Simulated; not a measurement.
Isolated molecules relaxed with PBE0-D4/def2-TZVP; ΔE leaves out vibrations. CBS: MP2 limit from def2 TZ/QZ plus the TZ coupled-cluster correction, frozen cores. DFT in def2-TZVPP. B3LYP here is the variant with VWN-RPA as its local correlation; programs differ in this. HSE06 is defined as in plane-wave codes. One conformer a species, not always the lowest.

`C=[CH][AlH][CH3]` + `NC1N[SiH2]1` → `C=[CH][AlH][NH2]` + `CC1N[SiH2]1`  (redistribution)

`C=[CH][AlH][CH3]`:

Z-matrix (Å, degrees):
```
C
Al 1 1.954
H 1 1.092 2 112.4
H 1 1.095 2 111.3 3 -120.9
H 1 1.095 2 111.2 3 120.7
C 2 1.945 1 118.6 3 179.2
H 2 1.592 1 121.6 3 -0.8
C 6 1.336 2 120.8 1 -0.1
H 6 1.091 2 122.8 1 179.9
H 8 1.089 6 121.8 2 -0.0
H 8 1.089 6 123.1 2 180.0
```

`NC1N[SiH2]1`:

```xyz
10

N    -1.095    0.231    1.261
C    -0.136   -0.396    0.417
N     1.077    0.376   -0.012
Si    0.140   -0.103   -1.375
H    -1.391    1.123    0.888
H    -0.706    0.403    2.182
H     0.081   -1.410    0.759
H     1.982    0.024    0.265
H    -0.503    0.987   -2.142
H     0.551   -1.234   -2.242
```

`C=[CH][AlH][NH2]`:

```xyz
10

C    -1.162    1.336    0.327
C    -0.257    0.689    1.063
Al    0.864   -0.736    0.360
N     0.664   -1.233   -1.326
H    -1.785    2.135    0.725
H    -1.330    1.103   -0.723
H    -0.171    1.005    2.104
H     1.962   -1.490    1.219
H     1.208   -1.959   -1.763
H     0.007   -0.849   -1.986
```

`CC1N[SiH2]1`:

```xyz
11

C    -0.999   -0.933    0.665
C    -0.039   -0.354   -0.337
N    -0.266    1.081   -0.687
Si    1.302    0.853   -0.002
H    -1.130   -0.262    1.516
H    -1.985   -1.092    0.215
H    -0.637   -1.894    1.039
H     0.147   -1.009   -1.191
H    -0.440    1.282   -1.661
H     2.504    0.841   -0.869
H     1.544    1.486    1.313
```

```json
{"level": "revPBE-D4", "ΔE (kcal/mol)": "-26.1", "difference from CCSD(T)/CBS": "3.1"}
{"level": "BLYP-D4", "ΔE (kcal/mol)": "-27.8", "difference from CCSD(T)/CBS": "1.4"}
{"level": "r2SCAN-D4", "ΔE (kcal/mol)": "-28.1", "difference from CCSD(T)/CBS": "1.1"}
{"level": "PBE0-D4", "ΔE (kcal/mol)": "-26.9", "difference from CCSD(T)/CBS": "2.3"}
{"level": "B3LYP-D4", "ΔE (kcal/mol)": "-28.2", "difference from CCSD(T)/CBS": "1.0"}
{"level": "r2SCAN0-D4", "ΔE (kcal/mol)": "-28.3", "difference from CCSD(T)/CBS": "0.9"}
{"level": "HSE06-D4", "ΔE (kcal/mol)": "-26.8", "difference from CCSD(T)/CBS": "2.4"}
{"level": "BHLYP-D4", "ΔE (kcal/mol)": "-29.0", "difference from CCSD(T)/CBS": "0.2"}
{"level": "CAM-B3LYP-D4", "ΔE (kcal/mol)": "-28.6", "difference from CCSD(T)/CBS": "0.6"}
{"level": "ωB97M-V", "ΔE (kcal/mol)": "-27.8", "difference from CCSD(T)/CBS": "1.4"}
{"level": "revPBE", "ΔE (kcal/mol)": "-26.0", "difference from CCSD(T)/CBS": "3.2"}
{"level": "HSE06", "ΔE (kcal/mol)": "-26.7", "difference from CCSD(T)/CBS": "2.5"}
{"level": "CCSD(T)/def2-SVP", "ΔE (kcal/mol)": "-28.5", "difference from CCSD(T)/CBS": "0.7"}
{"level": "CCSD/def2-TZVPP", "ΔE (kcal/mol)": "-29.2", "difference from CCSD(T)/CBS": "0.0"}
{"level": "CCSD(T)/def2-TZVPP", "ΔE (kcal/mol)": "-29.0", "difference from CCSD(T)/CBS": "0.2"}
{"level": "MP2/CBS(def2)", "ΔE (kcal/mol)": "-30.0", "difference from CCSD(T)/CBS": "-0.8"}
{"level": "CCSD(T)/CBS", "ΔE (kcal/mol)": "-29.2", "difference from CCSD(T)/CBS": "0"}
```

Largest T1 diagnostic among the species: 0.012.

Leaving LDA and LC-ωPBE aside and taking each functional with its dispersion term where it has one, the values spread over 2.9 kcal/mol, from BHLYP-D4 to revPBE-D4. From BLYP to BHLYP (50 % exact exchange), in def2-TZVPP and without D4, ΔE moves by −1.3 kcal/mol.

CCSD(T)/CBS has its own doubt, a few kJ/mol and more with outer-core shells, so smaller differences from it don't rank the levels.

Wall times of runs on species here (10 to 11 atoms): HSE06-D4/def2-TZVPP single point, 2.2 s; PBE-D4/def2-TZVPP single point (4 runs), 1.9 to 3.9 s each; CCSD(T)/def2-SVP single point (4 runs), 2.3 to 4.5 s each; r2SCAN0-D4/def2-TZVPP single point (4 runs), 3.1 to 6.5 s each; wB97M-V/def2-TZVPP single point (4 runs), 7 to 17 s each; PBE0-D4/def2-TZVP vibrational analysis (4 runs), 2.5 to 3.3 min each. They ran on 2 threads of Arm Neoverse V1 (where recorded). Some hosts were shared, and the program was a development build.
